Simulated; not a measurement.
CH3ClOSSi, SMILES `S[Si@H]1O[C@@H]1Cl` from Hartree–Fock to CCSD(T)

| atom | x (Å) | y (Å) | z (Å) |
| --- | --- | --- | --- |
| S1 | -1.188 | 1.498 | 1.336 |
| Si2 | -0.460 | 0.166 | -0.125 |
| O3 | 0.950 | 0.612 | -0.882 |
| C4 | 1.183 | -0.583 | -0.096 |
| Cl5 | 1.589 | -2.004 | -1.054 |
| H6 | -2.465 | 1.161 | 1.090 |
| H7 | -1.546 | -0.407 | -0.942 |
| H8 | 1.937 | -0.444 | 0.673 |

The species carries charge 0 and has multiplicity 1. The structure was optimised at the PBE0-D4/def2-TZVP level. It is one conformer, not always the lowest. Frozen core, restricted reference. CBS rows extrapolate triple and quadruple zeta; past MP2 they add the triple-zeta difference.

```json
{"basis": "def2-SVP", "HF (Eh)": "-1259.98085", "MP2 corr.": "-0.67541"}
{"basis": "def2-TZVPP", "HF (Eh)": "-1260.53223", "MP2 corr.": "-0.87949"}
{"basis": "def2-QZVPP", "HF (Eh)": "-1260.57087", "MP2 corr.": "-0.95367"}
```

(1) Estimate the CCSD correlation energy and the (T) correction in each basis where they were run (hartree).

Answers

(1) 
```csv
basis,CCSD corr.,(T)
def2-SVP,-0.72083,-0.02215
def2-TZVPP,-0.92373,-0.04273
CBS(def2),-1.05285,as TZ
```

Wall-clock times of runs on this molecule (8 atoms): PBE0-D4/def2-SVP single point, 1.1 s; PBE0-D4/def2-TZVPP single point, 2.9 s; PBE0-D4/def2-TZVP relaxation, 42 s; PBE0-D4/def2-TZVP vibrational analysis, 1.8 min. They ran on 4 threads of Arm Neoverse V2. The hosts were shared with other jobs. The program was a development build.
